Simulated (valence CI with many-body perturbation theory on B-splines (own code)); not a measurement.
**Questions on Mt CIII**

Method: configuration interaction combined with many-body perturbation theory (CI+MBPT): five valence electrons over a frozen Dirac-Fock core [He], radial functions for each j: 9 s, 9 p, 8 d, 6 f, 3 g, 1 h, with the one-electron correlation potential Σ1 (screened to all orders), the two-electron term Σ2, the three-electron term Σ3, Breit, model QED; selected single and double excitations, second order for the rest, scaled by the run's own slope (own B-spline code, finite nucleus).

The last digits are not significant, and no measured levels were compared; by estimate large intervals hold to a few tenths of a per cent, small ones and those within an open d or f shell to about a per cent. Among the levels kept, up to 2400 cm⁻¹ of a level comes from second order outside the variational space, and about a tenth of that is noise between levels of different J, which matters for small intervals.

Levels are named by their leading jj configuration (3d3/2^4 stands for four electrons in 3d with j = 3/2), which in mixed levels can hold well under half, so a name can repeat and another be missing.

Rates and lifetimes use the calculated energies. Strong lines usually hold to 10 to 20 %, long lifetimes can be off by a factor of two.

Problem. What is the ground level?

Solution. (2s^2 2p1/2^2 2p3/2) J=3/2, composition 50 % 2s2 2p3 2P° + 28 % 2s2 2p3 2D° + 23 % 2s2 2p3 4S°, g = 1.256.

Problem. How well does LS coupling describe the low levels?

Solution. Among the lowest 20 levels the leading LS term, summed over configurations, holds 61 % on average. For single configurations the figures are 61 % in LS and 100 % in jj coupling. Terms mix most in the J = 3/2 level at 1560.0 Ry, where the leading one holds 37 %.

Problem. Where does the other parity begin?

Solution. At (2s 2p1/2^2 2p3/2^2) J=5/2, 748.1 Ry.

Problem. Among levels below 2182.0 Ry, which E1 lines absorb most strongly from the ground level?

Solution. to (2s^2 2p1/2^2 3d5/2) J=5/2 at 0.05648 nm, f = 0.528; to (2s 2p1/2^2 2p3/2^2) J=3/2 at 0.1195 nm, f = 0.288; to (2s 2p1/2^2 2p3/2 3p1/2) J=5/2 at 0.04339 nm, f = 0.137.

Problem. What are the static dipole polarisabilities of the lowest levels?

Solution. (2s^2 2p1/2^2 2p3/2) J=3/2 5.84e-06 (tensor 7.1e-07) bohr³, of which the core gives 2.68e-08.

Problem. What is the ionisation energy?

Solution. 38299 eV; NIST lists 38300 ± 500 eV (theoretical).

Time and hardware: the calculation behind this took 22 s (wall time) on one thread of Arm Neoverse V1. The host was shared with other jobs.
